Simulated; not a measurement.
An input meant for tetraphenylborate (C₂₄H₂₀B⁻) (charge -1, singlet; atoms displaced at random, 0.03 Å in each coordinate).

```yaml
crystal:
  periodic: [false, false, false]
  atoms:
    - {symbol: C, position_ang: [-2.507369, -3.140392, 2.132117]}
    - {symbol: C, position_ang: [-3.077851, -2.131783, 1.253651]}
    - {symbol: C, position_ang: [-2.332627, -1.218874, 0.633060]}
    - {symbol: C, position_ang: [-0.920194, -1.195703, 0.615777]}
    - {symbol: B, position_ang: [0.018171, 0.044111, 0.020138]}
    - {symbol: C, position_ang: [0.077682, 1.105955, 1.209757]}
    - {symbol: C, position_ang: [-0.944128, 2.130626, 1.286619]}
    - {symbol: C, position_ang: [-0.998465, 3.022135, 2.321397]}
    - {symbol: C, position_ang: [-0.006360, 3.023796, 3.352083]}
    - {symbol: C, position_ang: [1.040556, 2.029957, 3.312855]}
    - {symbol: C, position_ang: [1.073944, 1.125356, 2.170945]}
    - {symbol: C, position_ang: [-0.668652, 0.563475, -1.387514]}
    - {symbol: C, position_ang: [-1.341018, -0.370674, -2.266828]}
    - {symbol: C, position_ang: [-1.684263, 0.091718, -3.570911]}
    - {symbol: C, position_ang: [-1.534962, 1.457773, -3.975557]}
    - {symbol: C, position_ang: [-0.806263, 2.290788, -3.083631]}
    - {symbol: C, position_ang: [-0.417321, 1.895321, -1.889737]}
    - {symbol: C, position_ang: [1.518721, -0.575420, -0.433878]}
    - {symbol: C, position_ang: [2.592370, 0.414172, -0.492947]}
    - {symbol: C, position_ang: [3.843651, -0.000450, -0.961589]}
    - {symbol: C, position_ang: [4.074378, -1.376392, -1.439507]}
    - {symbol: C, position_ang: [2.979738, -2.223404, -1.475169]}
    - {symbol: C, position_ang: [1.704058, -1.743028, -0.977183]}
    - {symbol: C, position_ang: [-0.314232, -2.137347, 1.580151]}
    - {symbol: C, position_ang: [-1.159886, -3.181274, 2.202391]}
    - {symbol: H, position_ang: [-3.137156, -3.816248, 2.577749]}
    - {symbol: H, position_ang: [-4.158177, -2.074057, 1.186739]}
    - {symbol: H, position_ang: [-2.870671, -0.397165, 0.045194]}
    - {symbol: H, position_ang: [-1.748050, 2.197598, 0.586095]}
    - {symbol: H, position_ang: [-1.816193, 3.854331, 2.382958]}
    - {symbol: H, position_ang: [-0.026713, 3.686362, 4.186827]}
    - {symbol: H, position_ang: [1.766173, 1.982870, 4.052362]}
    - {symbol: H, position_ang: [1.903879, 0.327506, 2.151248]}
    - {symbol: H, position_ang: [-1.536990, -1.331164, -2.052657]}
    - {symbol: H, position_ang: [-2.251530, -0.537828, -4.285943]}
    - {symbol: H, position_ang: [-1.911283, 1.823170, -4.998064]}
    - {symbol: H, position_ang: [-0.670782, 3.410290, -3.448410]}
    - {symbol: H, position_ang: [0.162208, 2.565885, -1.170105]}
    - {symbol: H, position_ang: [2.422514, 1.402970, -0.169669]}
    - {symbol: H, position_ang: [4.704167, 0.690973, -0.988582]}
    - {symbol: H, position_ang: [5.026616, -1.693652, -1.789567]}
    - {symbol: H, position_ang: [3.046231, -3.278395, -1.822375]}
    - {symbol: H, position_ang: [0.861892, -2.472367, -1.014224]}
    - {symbol: H, position_ang: [0.797277, -2.200540, 1.614894]}
    - {symbol: H, position_ang: [-0.605895, -3.935630, 2.784601]}
basis:
  gaussian: {orbitals: "6-31++G**", final_grid: {core_spheres: 1, valence_spheres: 1, degree: 1}}
total_charge: -1
hamiltonian: {xc: {name: PBE}}
scf: {lower_state_search: off}
output: {forces: true}
```

```sh
$ dft run in.yaml --threads 2 --pin off --events-out ev --progress --plain --max-ram 22528MiB --backend cuda --devices 0, --max-vram 18GiB
```

Output, abridged:

```
Functional definition: PBE
5953 factors; their error is unknown
mean field evaluation 1: about -25806.8069 eV, gradient 1.3e2 eV
mean field evaluation 2: about -25121.3813 eV, gradient 4.4e2 eV
mean field evaluation 4: about -25855.8378 eV, gradient 3.0e1 eV
mean field evaluation 8: about -25858.1781 eV, gradient 1.0e0 eV
mean field evaluation 16: about -25811.8755 eV, gradient 6.7e1 eV
mean field evaluation 32: about -26013.0125 eV, gradient 3.7e-1 eV
a density is far from that of the atoms, so the factors are made again for it
7295 factors; integrals over basis functions are off by at most 1.1e-3 eV
mean field evaluation 64: about -26012.6399 eV, gradient 3.0e0 eV
mean field -26013.02124398 eV, -955.9608984572 hartree, gradient 2.4e-6 eV, S^2 0.000000; 0 other end points of the search recorded, 0 dependent functions left out
reference -26013.02124430 eV, -955.9608984690 hartree; 85, 85 occupied and 510, 510 virtual orbitals, 7295 factors
Total energy: -26013.02124430 eV, -955.9608984690 hartree
Atom 0 force    25.656681    22.509645   -14.675492 eV/Å
Atom 1 force    28.132083    41.528359   -13.178188 eV/Å
Atom 2 force   -67.357571    62.602929    26.011109 eV/Å
Atom 3 force    35.297990  -272.717931  -191.644495 eV/Å
Atom 4 force    22.420774    44.114386     3.353242 eV/Å
Atom 5 force   145.118487   288.325764   -87.687967 eV/Å
Atom 6 force  -128.582764     3.113338     2.528128 eV/Å
Atom 7 force    11.061910   -19.659021   -30.777755 eV/Å
Atom 8 force     1.641906   -23.451654   -25.014575 eV/Å
Atom 9 force    -3.454559     4.276221   -16.931143 eV/Å
Atom 10 force    45.560015   -77.706096    49.397710 eV/Å
Atom 11 force  -405.724665   138.733353    21.812471 eV/Å
Atom 12 force   -40.982198  -108.619553   -18.473389 eV/Å
Atom 13 force    15.069190   -31.763136   -23.643941 eV/Å
Atom 14 force   -33.565750   -11.441779    93.609402 eV/Å
Atom 15 force    44.896117    12.492889    22.991430 eV/Å
Atom 16 force   109.423639    83.145568   -41.233688 eV/Å
Atom 17 force   240.184468  -113.262992   295.700220 eV/Å
Atom 18 force    50.217736    80.985168   -36.808442 eV/Å
Atom 19 force     2.119784    33.647570   -15.448883 eV/Å
Atom 20 force   -54.687254    11.543174    84.444003 eV/Å
Atom 21 force    -8.801154   -26.944400   -61.590959 eV/Å
Atom 22 force   -43.399273   -87.999602   -40.679283 eV/Å
Atom 23 force    15.835999  -100.087106     1.725691 eV/Å
Atom 24 force    -5.737819    10.033795     6.435920 eV/Å
Atom 25 force     3.502469     3.756309    -1.941545 eV/Å
Atom 26 force     9.483815     1.589761    -3.127422 eV/Å
Atom 27 force    14.220123    -8.138160     1.044528 eV/Å
Atom 28 force    13.335002    -2.993480     5.051688 eV/Å
Atom 29 force     4.479043    -7.023741    -2.458481 eV/Å
Atom 30 force     0.841557    -2.361781    -5.122488 eV/Å
Atom 31 force    -3.031498    -2.459388    -7.128027 eV/Å
Atom 32 force   -10.036039     6.635461    -5.386139 eV/Å
Atom 33 force    21.808069    10.982063    -3.920748 eV/Å
Atom 34 force     2.051687     0.849091     7.789947 eV/Å
Atom 35 force     2.843814    -2.863441     6.077528 eV/Å
Atom 36 force     0.929275    -7.815305     3.561717 eV/Å
Atom 37 force    -8.931070   -18.470781    -2.844684 eV/Å
Atom 38 force    -1.764709   -16.231242     3.619142 eV/Å
Atom 39 force    -7.702676    -4.057975     1.885700 eV/Å
Atom 40 force    -7.862452     1.256360     1.441074 eV/Å
Atom 41 force   -14.785033     8.040875     7.669426 eV/Å
Atom 42 force     2.447278    51.561416    21.525047 eV/Å
Atom 43 force   -20.305507    18.649899    -8.832935 eV/Å
Atom 44 force    -1.866920     5.695172    -9.124451 eV/Å
Dipole moment:     0.526278     7.709900     2.757114 e Å
Checks for a lower state left out: stability, starts, cluster_reference, orbital_swaps, neighbouring_geometries, increment
```

Question: What is wrong with this run?

Answer: The integration grid is far too coarse. The calculation finished and met its thresholds. The result belongs to that input, not to the species as meant.

Time and hardware: the calculation behind this (45 atoms in its input) needed 75 s (wall time) on one NVIDIA H100 GPU, with 2 threads of AMD EPYC 7R13. The host and GPU were shared with other jobs. The program was a development build.
